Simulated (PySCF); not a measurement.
The aim was a calculation of hydrogen bromide (HBr), singlet, at a GFN2-xTB geometry with B3LYP/def2-SVPD, TDA (PySCF).

Here is a job for PySCF.
```python
from pyscf import gto, scf, dft, tdscf

mol = gto.Mole()
mol.atom = '''
    Br   -0.000000   -0.000000   -0.038933
    H     0.000000    0.000000    1.362660
'''
mol.basis = 'def2-svpd'
mol.charge = 0
mol.spin = 0
mol.verbose = 3
mol.build()

mf = dft.RKS(mol)
mf.xc = 'b3lyp'
mf.max_cycle = 2
mf.kernel()
td = mf.TDA()
td.nstates = 5
td.kernel()
td.analyze()
```

What the program printed (banner, timings and long lists left out):

```
SCF not converged.
SCF energy = -2574.47428120601

WARN: Ground state SCF is not converged

Excitation energies (eV)
[6.16846049 6.16846049 8.25575224 8.25575224 8.6858013 ]

** Singlet excitation energies and oscillator strengths **
Excited State   1:      6.16846 eV    201.00 nm  f=0.0182
Excited State   2:      6.16846 eV    201.00 nm  f=0.0182
Excited State   3:      8.25575 eV    150.18 nm  f=0.1005
Excited State   4:      8.25575 eV    150.18 nm  f=0.1005
Excited State   5:      8.68580 eV    142.74 nm  f=0.0831
```

Question: Why isn't this the intended calculation, and what should change?

Answer: The response ran on an unconverged SCF. The run doesn't converge: `WARN: Ground state SCF is not converged`. Mend: converge the SCF first.
```diff
 mf.xc = 'b3lyp'
-mf.max_cycle = 2
 mf.kernel()
```
The mended run converges to -2574.47904 Eh.
